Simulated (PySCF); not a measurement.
Species: GeFMe3, C₃H₉FGe.
SMILES: `[CH3][Ge]([CH3])([CH3])[F]`

The closed-shell ground state was solved at several levels (PySCF, density fitting, gas phase). Isolated species at its PBE0-D3(BJ)/def2-SVP geometry, gas phase. The calculation is non-relativistic and has no spin–orbit coupling, an omission that weighs most on germanium.

| level | basis functions | total energy (Eh) | HOMO (eV) | LUMO (eV) | gap (eV) | dipole (D) |
| --- | --- | --- | --- | --- | --- | --- |
| B3LYP/pcSseg-1 (pcSseg-2 on Ge) | 176 | -2296.7339 | -8.23 | 0.64 | 8.87 | 2.60 |
| PBE0/def2-SVPD | 193 | -2295.7321 | -8.54 | 0.32 | 8.86 | 2.73 |
| PBE/pcJ-1 (pcSseg-1 on Ge) | 239 | -2295.8644 | -7.12 | 0.21 | 7.33 | 2.44 |
| PBE/pcSseg-1 (pcSseg-2 on Ge) | 176 | -2296.0937 | -7.09 | 0.18 | 7.27 | 2.49 |

(1) Estimate the row for PBE0/pcSseg-1 (pcSseg-2 on Ge), a basis of 176 functions; the other rows only guide the guess.

(2) Over all these levels, which gives the widest orbital gap and which the narrowest?

(3) In the pcSseg-1 (pcSseg-2 on Ge) basis, how does the gap go with the fixed share of exact exchange?

(4) How far do the dipole and the HOMO energy spread over the levels?

Answers

(1) Total energy -2296.1648 Eh, HOMO -8.47 eV, LUMO 0.99 eV, gap 9.46 eV, dipole 2.63 D.

(2) PBE0/pcSseg-1 (pcSseg-2 on Ge) (global hybrid, 25 % exact exchange) has the widest, 9.46 eV, and PBE/pcSseg-1 (pcSseg-2 on Ge) (GGA) the narrowest, 7.27 eV. The two share the basis. From the narrowest to the widest the HOMO moves by -1.38 eV and the LUMO by +0.81 eV.

(3) PBE (0 %) 7.27 eV; B3LYP (20 %) 8.87 eV; PBE0 (25 %) 9.46 eV. Each rise in the share widens the gap here.

(4) The dipole runs from 2.44 to 2.73 D (mean 2.58 D) and the HOMO from -8.54 to -7.09 eV.

Wall-clock times with 14 atoms in the input: B3LYP/pcSseg-1 Ge:pcSseg-2 NMR shielding, 11 s; PBE0/pcSseg-1 Ge:pcSseg-2 NMR shielding, 18 s; PBE/pcSseg-1 Ge:pcSseg-2 NMR shielding, 19 s; PBE/pcJ-1 Ge:pcSseg-1 indirect spin-spin coupling, 21 s; TDDFT PBE0/def2-SVPD, 25 s. They ran on one thread of AMD EPYC 9R45. Each time covers all that its run computed. The hosts were shared with other jobs.
